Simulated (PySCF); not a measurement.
Species: C₅H₆ClO₂ (doublet state).
Numbering: `[CH2:1]=[C:2]([Cl:3])[C:4]1[CH2:5][O:6][CH2:7][O:8]1` (hydrogens: H9, H10 on C1; H11, H12 on C5; H13, H14 on C7)

Geometry (GFN2-xTB, Å), atoms numbered from 1 in this order:
```xyz
14
C5H6ClO2 angstrom
C      2.473    0.402   -0.402
C      1.488   -0.196    0.324
Cl     1.913   -1.163    1.707
C      0.127   -0.116    0.080
C     -1.008   -0.738    0.837
O     -2.115   -0.528   -0.020
C     -1.788    0.561   -0.825
O     -0.386    0.594   -0.963
H      2.207    0.998   -1.253
H      3.507    0.290   -0.142
H     -0.890   -1.812    1.000
H     -1.158   -0.246    1.813
H     -2.119    1.515   -0.370
H     -2.253    0.440   -1.809
```

The hyperfine couplings belong to this conformer and change with its torsions.

Method used: UKS B3LYP, pcH-1 on C Cl H O, non-relativistic, mean-field spin-orbit, GIAO in PySCF 2.14.0. The structure is a single GFN2-xTB conformer in the gas phase; no vibrational or solvent corrections. The geometry wasn't refined by DFT: couplings that depend on bond lengths, twists or pyramidal angles can differ widely from those at the functional's own minimum. The SCF solution wasn't tested for stability. ⟨S²⟩ is 0.774 where a pure state has 0.75.

Question: Match the computed a_iso(13C) values +56.7, -53.2, +49.5, -21.1, -3.2 MHz with the sites C1; C2; C4; C5; C7.

Answer: 
```tsv
site	a_iso (MHz)	ρ(0) (bohr⁻³)	position	distance from C1 (Å)	spin population	largest |T| (MHz)
C1	+49.5	+0.0441	largest spin population	0.00	+0.64	94.3
C2	-53.2	-0.0472	1 bond from C1	1.36	-0.22	26.5
C4	+56.7	+0.0505	a main spin site	2.45	+0.55	102.1
C5	-21.1	-0.0188	1 bond from C4	3.87	-0.04	1.0
C7	-3.2	-0.0028	2 bonds from C4	4.29	0.00	1.6
```

Question: Match the computed a_iso(17O) values -14.7, +0.8 MHz with the sites O6; O8.

Answer: 
| site | a_iso (MHz) | ρ(0) (bohr⁻³) | position | distance from C1 (Å) | spin population | largest \|T\| (MHz) |
| --- | --- | --- | --- | --- | --- | --- |
| O6 | +0.8 | -0.0013 | 2 bonds from C4 | 4.70 | 0.00 | 0.9 |
| O8 | -14.7 | +0.0243 | 1 bond from C4 | 2.92 | +0.09 | 44.1 |

Question: Match the computed a_iso(1H) values +57.5, -39.5, -37.1, +5.6 MHz (means over equivalent nuclei) with the sites H9; H10; H11/H12; H13/H14.

Answer: 
```csv
site,a_iso (MHz),ρ(0) (bohr⁻³),position,distance from C1 (Å),bound to,spin population there,largest |T| (MHz)
H9,-37.1,-0.0083,1 bond from C1,1.07,C1,+0.64,21.0
H10,-39.5,-0.0088,1 bond from C1,1.07,C1,+0.64,23.6
H11/H12,+57.5,+0.0129,2 bonds from C4,4.28,C5,-0.04,5.8
H13/H14,+5.6,+0.0013,3 bonds from C4,4.83,C7,0.00,4.3
```

ρ(0) is the spin density at the nucleus and T the dipolar tensor; a_iso includes a spin–orbit part; entries for several nuclei are means. Largest spin populations (Mulliken): C1 (+0.64), C4 (+0.55), C2 (-0.22) and O8 (+0.09). The positive populations add up to 1.33 and the negative ones to -0.33, together 2S = 1. The angles at C1 add up to 360.0°, so it is planar. Main spin sites, with 60 % or more of the largest population: C1, C4; positions count bonds from the nearest.

β density exceeds α density at some nuclei, such as C2 (-0.0472), C5 (-0.0188) and H10 (-0.0088), spin density in bohr⁻³. In a single determinant that takes different orbitals for the two spins, that is spin polarisation.

Means are taken over nuclei equivalent by connectivity, which assumes that they swap fast. The 1H value of +57.5 MHz is a mean of couplings from 47.1 to 67.8 MHz in this one geometry, not an average over conformers. The 1H value of +5.6 MHz is a mean of couplings from 1.7 to 9.6 MHz in this one geometry, not an average over conformers.

C4, the radical centre as drawn in `C=C(Cl)[C]1COCO1`, holds a spin population of +0.55 out of 1.

On an Arm Neoverse N1 with one thread, no GPU, shared host with 64 logical CPUs at a one-minute load of 32, this took 2.0 min of wall time (with the writing of density and orbital grids) and 1.0 GiB of memory at its peak.
